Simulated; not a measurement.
(1) Predict a relaxed structure of Cu(C2H4)Br (C2H4BrCu), charge 0, singlet, at PBE0-D4/def2-SVP.

Answers

(1) 
```csv
atom,x (Å),y (Å),z (Å)
Cu1,0.468,-1.022,-0.483
C2,-0.276,0.303,0.901
C3,-0.271,0.890,-0.336
H4,-1.175,-0.181,1.297
H5,0.545,0.460,1.609
H6,0.555,1.535,-0.657
H7,-1.165,0.894,-0.968
Br8,1.319,-2.879,-1.363
```
Point group C2v (tolerance 0.1 Å). The metal has 3 neighbours: C 2.06 Å, C 2.06 Å, Br 2.22 Å. This is one stationary point.

The relaxation made no stability test and no search for a lower SCF solution.

Timing: the PBE0-D4/def2-SVP relaxation behind this (8 atoms in its input) took 9 s of wall time on 4 threads of Arm Neoverse V1. The host was shared, so the time is rough. The program was a development build.
